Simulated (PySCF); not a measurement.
Isomers of C6H11F3, mass 140.081 u with the commonest isotopes. Theory: PBE0/pcSseg-1 in PySCF (dipole) on a GFN2-xTB geometry, gas phase. One conformer each, none proved a minimum here; rigid rotors.

Problem. Order these by rotational constant A, smallest first.
A. `[CH3:1][CH:2]([CH3:3])[CH2:4][CH2:5][C:6]([F:7])([F:8])[F:9]` with C1–C2–C4–C5 -64°, C2–C4–C5–C6 -174°
B. `[CH3:1][CH2:2][CH2:3][C@@H:4]([CH2:5][F:6])[CH:7]([F:8])[F:9]` with C1–C2–C3–C4 173°, C2–C3–C4–C5 68°, C3–C4–C5–F6 -177°, C3–C4–C7–F8 64°
C. `[CH3:1][C:2]([CH2:3][F:4])([CH2:5][F:6])[CH2:7][CH2:8][F:9]` with C1–C2–C3–F4 63°, C1–C2–C5–F6 65°, C1–C2–C7–C8 62°, C2–C7–C8–F9 72°
D. `[CH3:1][CH2:2][C@@:3]([CH3:4])([F:5])[CH2:6][CH:7]([F:8])[F:9]` with C1–C2–C3–C4 67°, C2–C3–C6–C7 -60°, C3–C6–C7–F8 81°

Solution. B (1782 MHz), C (1824 MHz), D (2126 MHz), A (3224 MHz).

Problem. Order these by rotational constant C, smallest first.
A. `[CH3:1][C:2]([CH2:3][F:4])([CH2:5][F:6])[CH2:7][CH2:8][F:9]` with C1–C2–C3–F4 63°, C1–C2–C5–F6 65°, C1–C2–C7–C8 62°, C2–C7–C8–F9 72°
B. `[CH3:1][CH2:2][CH2:3][C@@H:4]([CH2:5][F:6])[CH:7]([F:8])[F:9]` with C1–C2–C3–C4 173°, C2–C3–C4–C5 68°, C3–C4–C5–F6 -177°, C3–C4–C7–F8 64°
C. `[CH3:1][CH2:2][C@@:3]([CH3:4])([F:5])[CH2:6][CH:7]([F:8])[F:9]` with C1–C2–C3–C4 67°, C2–C3–C6–C7 -60°, C3–C6–C7–F8 81°
D. `[CH3:1][CH:2]([CH3:3])[CH2:4][CH2:5][C:6]([F:7])([F:8])[F:9]` with C1–C2–C4–C5 -64°, C2–C4–C5–C6 -174°

Solution. D (683.1 MHz), B (743.8 MHz), A (875.8 MHz), C (913.5 MHz).

Problem. Order these by rotational constant B, largest first.
A. `[CH3:1][C:2]([CH2:3][F:4])([CH2:5][F:6])[CH2:7][CH2:8][F:9]` with C1–C2–C3–F4 63°, C1–C2–C5–F6 65°, C1–C2–C7–C8 62°, C2–C7–C8–F9 72°
B. `[CH3:1][CH:2]([CH3:3])[CH2:4][CH2:5][C:6]([F:7])([F:8])[F:9]` with C1–C2–C4–C5 -64°, C2–C4–C5–C6 -174°
C. `[CH3:1][CH2:2][CH2:3][C@@H:4]([CH2:5][F:6])[CH:7]([F:8])[F:9]` with C1–C2–C3–C4 173°, C2–C3–C4–C5 68°, C3–C4–C5–F6 -177°, C3–C4–C7–F8 64°
D. `[CH3:1][CH2:2][C@@:3]([CH3:4])([F:5])[CH2:6][CH:7]([F:8])[F:9]` with C1–C2–C3–C4 67°, C2–C3–C6–C7 -60°, C3–C6–C7–F8 81°

Solution. A (1181 MHz), D (1134 MHz), C (1002 MHz), B (729.2 MHz).

| SMILES | point group | Ia (u·Å²) | Ib (u·Å²) | Ic (u·Å²) | κ | μa (D) | μb (D) | μc (D) |
| --- | --- | --- | --- | --- | --- | --- | --- | --- |
| CC(C)CCC(F)(F)F | C1 | 156.76 | 693.09 | 739.82 | -0.96 | 2.50 | 0.60 | 0.58 |
| CC[C@@](C)(F)CC(F)F | C1 | 237.71 | 445.56 | 553.24 | -0.64 | 2.17 | 0.23 | 1.08 |
| CCC[C@@H](CF)C(F)F | C1 | 283.68 | 504.20 | 679.42 | -0.50 | 1.90 | 1.15 | 0.06 |
| CC(CF)(CF)CCF | C1 | 277.02 | 427.87 | 577.02 | -0.36 | 0.87 | 1.14 | 0.22 |

Timing: 4 timed runs behind this (PBE0/pcSseg-1 NMR shielding; inputs of 20 atoms) took 41 to 81 s of wall time each, on one thread of various AMD EPYC, Arm Neoverse and Intel Xeon processors (where recorded). Some hosts were shared, so the times are rough.
